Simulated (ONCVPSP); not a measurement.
## americium, ONCV: configuration errors across variants

```
Element                 : americium (Am)
Generator               : ONCVPSP 4.0.1
Type                    : optimised norm-conserving Vanderbilt (ONCV)
Functional              : PBE
Relativity              : scalar-relativistic
Frozen core             : [Xe] 4f14 5d10 5f6
Valence charge          : 11
Reference configuration : 6s2 6p6 6d1 7s2
Partial waves           : 6s+7s: rc 2.15 bohr, ncon 4, nbas 7, qcut 5 1/bohr, 2 projectors; 6p: rc 2.90 bohr, ncon 4, nbas 9, qcut 5.2 1/bohr, 3 projectors, debl 3.7 Ha; 6d: rc 4.00 bohr, ncon 4, nbas 8, qcut 4.5 1/bohr, 3 projectors, debl 3.4 Ha
Local potential         : polynomial inside 2.10 bohr (lpopt 1, dvloc0 0 Ha)
Core correction         : Teter function, fcfact 1.75, rcfact 1.45
```

All-electron excitation energies from the reference (eV): (1) 6s2 6p6 6d1 7s1 7.033; (2) 6s2 6p6 6d1 7s0 19.676; (3) 6s2 6p5 6d1 7s2 29.908.

Errors AE − PS in meV (a dash: test not solved or not reliable):

| change | (1) | (2) | (3) | bound ghosts | GHOST(+) flags above zero |
| --- | --- | --- | --- | --- | --- |
| base | -17 | -76 | -465 | none | none |
| p: rc 2.1 | -18 | -79 | -405 | none | none |
| p: rc 2.52 | -17 | -78 | -438 | none | none |
| p: rc 2.94 | -17 | -75 | -471 | none | none |
| p: rc 3.28 | -17 | -74 | -484 | none | none |
| p: rc 3.8 | -17 | -75 | -473 | none | none |

Problem. Give the same row for: p: rc 4.04.

Solution. -17, -80, -435; bound ghosts: none; GHOST(+) flags above zero: none.

Run times: 7 timed runs behind this needed 8.9 to 9.4 s of wall time each (median 8.9 s), on one thread (processor not recorded).
